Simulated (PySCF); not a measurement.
Gas-phase reaction: 2 CH3I + C6H6 = I2 + 2 C4H6 (cyclic)

Method: PySCF energies (xtb for GFN2) plus ideal-gas RRHO corrections (1 bar). † marks an energy on the PBE0/def2-TZVP geometry and frequencies; other levels use their own. MP2 freezes the core. All species are closed-shell singlets. I: scalar-relativistic def2 core potential, no spin-orbit coupling. MP2 isn't extrapolated to the basis-set limit.

GFN2-xTB gives ΔH°(298 K) = 154 kJ.

What do MP2/def2-TZVPP†, r2SCAN/def2-TZVP†, M06-2X/def2-TZVP† give?

MP2/def2-TZVPP†: 313 kJ; r2SCAN/def2-TZVP†: 300 kJ; M06-2X/def2-TZVP†: 277 kJ. For scale, ΔH°(298 K) is 154 kJ at this level, 274 kJ at ωB97M-V/def2-TZVP†, and runs from 154 to 313 kJ over the 16 levels computed († marks an energy on the PBE0/def2-TZVP geometry).
